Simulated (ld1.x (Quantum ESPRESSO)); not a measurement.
## Building the PAW potential for Fr (PBE, scalar-relativistic).

* Element: francium (Fr)
* Generator: ld1.x (Quantum ESPRESSO) 7.5
* Type: PAW
* Functional: PBE
* Relativity: scalar-relativistic
* Frozen core: [Xe] 4f14 5d10
* Valence charge: 9
* Reference configuration: 6s2 6p6 6d0 7s0.5 7p0 (charge +0.5)
* Partial waves: 6s (bound): rcut 2.25, rcutus 2.35 bohr; 7s (bound): rcut 2.25, rcutus 2.35 bohr; 6p (bound): rcut 2.90, rcutus 3.40 bohr; 7p (bound, empty): rcut 2.90, rcutus 3.40 bohr; 6d (bound, empty): rcut 3.25, rcutus 4.00 bohr; 6d channel at 2.9 Ry: rcut 3.25, rcutus 4.00 bohr
* Local potential: all-electron potential smoothed inside 3.05 bohr (lloc = -2)
* Core correction: a·sin(br)/r model core inside 1.35 bohr
* Augmentation charge: PSQ, inside the norm-conserving radii

All-electron outer shells of the reference configuration (PBE, scalar-relativistic, ld1.x):

```
shell  level (eV)  outermost node (bohr)  outermost maximum (bohr)
   5d      -60.11                   0.47                      0.90
   6s      -30.94                   0.88                      1.58
   6p      -14.66                   1.01                      1.93
   7s       -4.01                   2.11                      4.36
   7p       -2.01                   2.76                      6.26
   6d       -1.99                   1.28                      3.61
```

What the tests gave:

```
Cutoffs needed                            : 8 Ry and 12 Ry (the cutoffs (Ry, on a coarse ladder) from which the occupation-weighted sum of valence levels, in a spherical-Bessel basis at the reference potential, stays within 10 and 1 mRy of its value at 400 Ry)
Ghost test                                : no extra level below or beside the all-electron valence levels (s, p, d, f tested) (spherical-Bessel basis up to 400 Ry, 20 bohr box)
Largest excitation error                  : -46 meV (all-electron minus pseudo) for 6s1 6p6 6d0 7s1 7p0, out of 7 test configurations
Lowest eigenvalue of the overlap operator : 0.11 (p channel)
Density cutoff estimated by the generator : 68 Ry
```

Generation and tests took about 2.9 s on one core of a shared server CPU.
